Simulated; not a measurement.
Calculated with an electronic-structure code (gas phase, PBE0-D4/def2-TZVP geometries, no zero-point term in ΔE). CBS: MP2 limit from def2 TZ/QZ plus the TZ coupled-cluster correction, frozen cores. This one scheme is used for every species. DFT in def2-TZVPP. B3LYP here is the variant with VWN-RPA as its local correlation; programs differ in this. Each species was taken in one conformer, which may not be the lowest.

Reaction (formal exchange of groups at the Si–F bond): `C[Si](C)(F)F` + `BF` → `C[Si](C)(F)BF` + H–F

`C[Si](C)(F)F`:

```xyz
11

C     1.422    0.559   -0.464
Si   -0.030    0.203    0.616
C    -1.392   -0.766   -0.164
F     0.476   -0.578    1.913
F    -0.625    1.586    1.146
H     1.122    1.137   -1.342
H     1.887   -0.367   -0.809
H     2.173    1.135    0.081
H    -1.798   -0.239   -1.030
H    -2.204   -0.927    0.549
H    -1.033   -1.743   -0.497
```

`BF`:

```xyz
4

B    -0.007   -0.039    0.030
F     0.172    0.998   -0.762
H    -1.081   -0.172    0.542
H     0.916   -0.786    0.190
```

`C[Si](C)(F)BF`:

```xyz
13

C    -0.963   -0.022    1.443
Si   -0.194   -0.381   -0.218
C     1.664   -0.482   -0.087
F    -0.730   -1.823   -0.707
B    -0.762    0.999   -1.610
F    -0.428    2.268   -1.407
H    -0.654   -0.768    2.180
H    -2.054   -0.031    1.389
H    -0.651    0.961    1.804
H     2.119   -0.760   -1.041
H     1.958   -1.225    0.659
H     2.078    0.484    0.215
H    -1.382    0.780   -2.619
```

H–F:

Cartesian coordinates in Å:
```
F -0.080 0.190 -0.411
H 0.080 -0.190 0.411
```

| level | ΔE (kcal/mol) | difference from CCSD(T)/CBS |
| --- | --- | --- |
| PBE-D4 | 42.9 | -4.4 |
| r2SCAN-D4 | 48.4 | 1.1 |
| B3LYP-D4 | 48.0 | 0.7 |
| ωB97M-V | 48.9 | 1.6 |
| B2PLYP | 49.7 | 2.4 |
| PBE | 43.7 | -3.6 |
| r2SCAN | 48.7 | 1.4 |
| PBE0 | 45.4 | -1.9 |
| B3LYP | 49.2 | 1.9 |
| HF/def2-TZVPP | 54.5 | 7.2 |
| CCSD/def2-TZVPP | 48.6 | 1.3 |
| CCSD(T)/def2-TZVPP | 47.7 | 0.4 |
| HF/def2-QZVPP | 55.0 | 7.7 |
| MP2/def2-QZVPP | 49.0 | 1.7 |
| HF/CBS(def2) | 55.1 | 7.8 |
| MP2/CBS(def2) | 48.6 | 1.3 |
| CCSD(T)/CBS | 47.3 | 0 |

Largest T1 diagnostic among the species: 0.013.

In def2-TZVPP, CCSD(T) changes the Hartree–Fock value by −6.8 kcal/mol (the triples alone add −0.8 kcal/mol) and MP2 changes it by −5.5 kcal/mol. From PBE to PBE0 (25 % exact exchange), in def2-TZVPP and without D4, ΔE moves by +1.7 kcal/mol. The D4 term adds −1.3 kcal/mol with B3LYP and −0.8 kcal/mol with PBE0; it sums over pairs of atoms, weighted by their polarisabilities, and B3LYP, whose exchange is more repulsive, gets the larger term.

CCSD(T)/CBS has its own doubt, a few kJ/mol and more with outer-core shells, so smaller differences from it don't rank the levels.

Wall times of runs on species here (2 to 13 atoms): B97M-V/def2-TZVPP single point (3 runs), 0.45 to 8 s each on 2 to 4 threads; PBE-D4/def2-TZVPP single point (4 runs), 0.2 to 2.5 s each on 2 to 4 threads, plus one NVIDIA H100 GPU for one of the runs; r2SCAN-D4/def2-TZVPP single point (4 runs), 0.5 to 4.3 s each on 2 to 4 threads, plus one NVIDIA H100 GPU for one of the runs; CCSD(T)/def2-QZVPP single point (2 runs), 0.75 to 4.8 s each on 2 threads; PBE0-D4/def2-TZVP relaxation (4 runs), 0.76 to 43 s each on 2 to 4 threads, plus one NVIDIA H100 GPU for one of the runs; CCSD(T)/def2-TZVPP single point (4 runs), 0.25 s to 4.9 min each on 2 to 4 threads, plus one NVIDIA H100 GPU for one of the runs. They ran on AMD EPYC 7R13 or Arm Neoverse V2 (where recorded). Some hosts and some GPUs were shared, so the times are rough. The program was a development build.
